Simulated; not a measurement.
The vanadium ion V4+, 19 electrons, occupied as [Ne] 3s2 3p5.75 3d1 4d0.25 (fractional occupations, a model configuration). Method: scalar-relativistic Kohn-Sham, PBE, spin-polarised, spherical densities, point nucleus; open shells are filled with parallel spins first; computed with a radial shooting solver on a logarithmic mesh with Libxc functionals.

Unscreened Slater integrals over Kohn-Sham orbitals (hartree). They are taken over the spin-up orbitals. Empty in this configuration: 4s.

integral      value
F0(4d,4d)   0.29039
F2(4d,4d)   0.14996
F4(4d,4d)   0.10154
F0(4d,3d)   0.38289
F2(4d,3d)  0.091074
F4(4d,3d)  0.043358
G0(4d,3d)  0.034960
G2(4d,3d)  0.038879
G4(4d,3d)  0.029169
F0(4d,3p)   0.38695
F2(4d,3p)  0.083311
G1(4d,3p)  0.033270
G3(4d,3p)  0.027551
F0(4d,3s)   0.38938
G2(4d,3s)  0.031469
F0(4d,4s)   0.32759
G2(4d,4s)   0.13320
F0(3d,3d)   0.86035
F2(3d,3d)   0.41556
F4(3d,3d)   0.26228
F0(3d,3p)   0.89433
F2(3d,3p)   0.43609
G1(3d,3p)   0.53769
G3(3d,3p)   0.33130
F0(3d,3s)   0.91355
G2(3d,3s)   0.41497
F0(3d,4s)   0.48582
G2(3d,4s)  0.059288
F0(3p,3p)   0.93780
F2(3p,3p)   0.47429
F0(3p,3s)   0.95810
G1(3p,3s)   0.63888
F0(3p,4s)   0.49282
G1(3p,4s)  0.042835
F0(3s,3s)   0.98035
F0(3s,4s)   0.49578
G0(3s,4s)  0.031058
F0(4s,4s)   0.39301

Derived for the open shells (J is the average intra-shell exchange parameter used in DFT+U). 3p: J = F2/5 = 0.09486 hartree. 3d: Racah B = F2/49 - 5 F4/441 = 0.005507 hartree, C = 35 F4/441 = 0.02082 hartree, C/B = 3.78, F4/F2 = 0.631, J = (F2 + F4)/14 = 0.04842 hartree. 4d: Racah B = F2/49 - 5 F4/441 = 0.001909 hartree, C = 35 F4/441 = 0.008058 hartree, C/B = 4.22, F4/F2 = 0.677, J = (F2 + F4)/14 = 0.01796 hartree.

Run time: the run behind this took 0.22 s of wall time on one thread (processor not recorded).
